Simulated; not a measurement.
Two isomers of C2H6O3Si: A = `O=CO[SiH2]CO`, B = `O=C([SiH3])OCO`.

Computed with an electronic-structure code on PBE0-D4/def2-TZVP structures; ΔE is electronic, products minus reactants. CCSD(T)/CBS adds triple-zeta CCSD(T) − MP2 to the extrapolated MP2 energy (def2 sets, frozen cores). DFT in def2-TZVPP. B3LYP here is the variant with VWN-RPA as its local correlation; programs differ in this. One conformer a species, not always the lowest.

Task: Which is lower in electronic energy at CCSD(T)/CBS, and by how much? (Estimate.)

Result: Computed: A, by 118.8 kJ/mol.

Task: Give E(B) − E(A) in kJ/mol with B3LYP, PBE0-D4, HF/def2-TZVPP, r2SCAN-D4, MP2/def2-TZVPP, PBE-D4, CCSD(T)/def2-TZVPP. (An estimate is asked.)

Result: Computed: B3LYP 113.4, PBE0-D4 110.2, HF/def2-TZVPP 127.3, r2SCAN-D4 109.7, MP2/def2-TZVPP 121.9, PBE-D4 101.8, CCSD(T)/def2-TZVPP 114.4. None reverses the order clearly.

Largest T1 diagnostic: 0.015.

In def2-TZVPP, CCSD(T) changes the Hartree–Fock value by −12.9 kJ/mol (the triples alone add −4.7 kJ/mol) and MP2 changes it by −5.4 kJ/mol. From PBE to PBE0 (25 % exact exchange), in def2-TZVPP and without D4, E(B) − E(A) moves by +8.5 kJ/mol.

Wall-clock times of runs on species here (12 atoms): PBE-D4/def2-TZVPP single point (2 runs), 2.8 to 3.5 s each; CCSD(T)/def2-TZVPP single point (2 runs), 5.6 to 6.9 min each. They ran on 4 threads of Arm Neoverse V1 or Arm Neoverse V2. The hosts were shared, and the program was a development build.
